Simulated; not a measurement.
The numbers below are computed, except where a source is named.
Lv, 116 electrons, occupied as [Rn] 5f14 6d10 7s2 7p2 6f2 (a chosen configuration; the ground configuration is not known). Code: a radial shooting solver on a logarithmic mesh with Libxc functionals. Model: Dirac Kohn-Sham, OLYP, spin-unpolarised, spherical densities, finite nucleus; open shells fill j = l - 1/2 first; Fermi nuclear charge, rms radius 6.12 fm (estimated from 0.836 A^(1/3) + 0.57 fm).

Normalised radial functions P(r) = r R(r) (large component), r in bohr:

| r | 6p3/2 | 7s1/2 | 7d3/2 |
|---|---|---|---|
| 0.001266 | 0.0059 | 0.0800 | 0.0000 |
| 0.00218 | 0.0149 | 0.0900 | 0.0001 |
| 0.003727 | 0.0357 | 0.0850 | 0.0004 |
| 0.00637 | 0.0799 | 0.0493 | 0.0014 |
| 0.01089 | 0.1577 | -0.0276 | 0.0046 |
| 0.01876 | 0.2440 | -0.1140 | 0.0139 |
| 0.03206 | 0.2011 | -0.0863 | 0.0343 |
| 0.05479 | -0.1267 | 0.1148 | 0.0569 |
| 0.09365 | -0.3160 | 0.1012 | 0.0261 |
| 0.1613 | 0.3221 | -0.2321 | -0.0691 |
| 0.2758 | 0.0676 | 0.1888 | -0.0015 |
| 0.4713 | -0.5898 | 0.0047 | 0.1038 |
| 0.8056 | 0.8874 | -0.3772 | -0.1246 |
| 1.388 | 0.8400 | 0.7117 | -0.1134 |
| 2.372 | 0.1190 | 0.6448 | 0.2573 |
| 4.054 | 0.0022 | 0.1088 | 0.4828 |
| 6.929 | 0.0000 | 0.0024 | 0.3146 |
| 11.94 | 0.0000 | 0.0000 | 0.0743 |
| 20.41 | 0.0000 | 0.0000 | 0.0024 |
| 34.88 | 0.0000 | 0.0000 | 0.0000 |

6p3/2: eigenvalue -90.410 eV, 4 radial nodes at r = 0.0464, 0.129, 0.284, 0.602 bohr, <r> = 1.11 bohr, 90 % of the charge inside 1.57 bohr. 7s1/2: eigenvalue -29.354 eV, 6 radial nodes at r = 0.00923, 0.0415, 0.109, 0.235, 0.473, 0.989 bohr, <r> = 1.93 bohr, 90 % of the charge inside 2.75 bohr. 7d3/2 (empty): eigenvalue -2.730 eV, 4 radial nodes at r = 0.109, 0.277, 0.629, 1.67 bohr, <r> = 5.22 bohr, 90 % of the charge inside 8.13 bohr.

The run behind this took 0.36 s (wall time) on one thread (processor not recorded).
